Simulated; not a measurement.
`F[SiH]([AlH2])[GeH3]` + `NC#C[SiH3]` → `[AlH2][NH]C#C[SiH3]` + `F[SiH2][GeH3]`  (cleavage of the Al–Si bond)

Calculated with an electronic-structure code (gas phase, PBE0-D4/def2-TZVP geometries, no zero-point term in ΔE). CCSD(T)/CBS adds triple-zeta CCSD(T) − MP2 to the extrapolated MP2 energy (def2 sets, frozen cores). Functionals use def2-TZVPP. For Ge outer-core shells are correlated without core-valence functions, which leaves a few kJ/mol of doubt a bond. Scalar relativity is left out up to krypton. Each species was taken in one conformer, which may not be the lowest.

Problem. Is it downhill or uphill in electronic energy at CCSD(T)/CBS, and by how much? (Estimate.)

Solution. Computed: Downhill: ΔE = -113.0 kJ/mol.

Problem. What do these levels give: r2SCAN-D4, PBE0-D4, r2SCAN0, HF/def2-SVP, MP2/def2-TZVPP, HF/CBS(def2)? (Estimate.)

Solution. The program gave: r2SCAN-D4 -108.4, PBE0-D4 -96.1, r2SCAN0 -109.1, HF/def2-SVP -121.1, MP2/def2-TZVPP -124.9, HF/CBS(def2) -123.9 kJ/mol.

Largest T1 diagnostic among the species: 0.014.

At CCSD(T), def2-SVP lies −5.7 kJ/mol from the extrapolated value and def2-TZVPP −1.5 kJ/mol. Leaving LDA and LC-ωPBE aside and taking each functional with its dispersion term where it has one, the values, not all of them listed here, spread over 25.2 kJ/mol, from B2PLYP to PBE-D4. LDA lies −3.8 kJ/mol from PBE without D4.

Wall times of runs on species here (8 to 11 atoms): PBE-D4/def2-TZVPP single point (4 runs), 1.9 to 3.1 s each; PBE0-D4/def2-TZVP vibrational analysis (4 runs), 70 s to 2.5 min each. They ran on 2 to 4 threads of Arm Neoverse V1 or Intel Xeon Platinum 8488C (where recorded). Some hosts were shared, and the program was a development build.
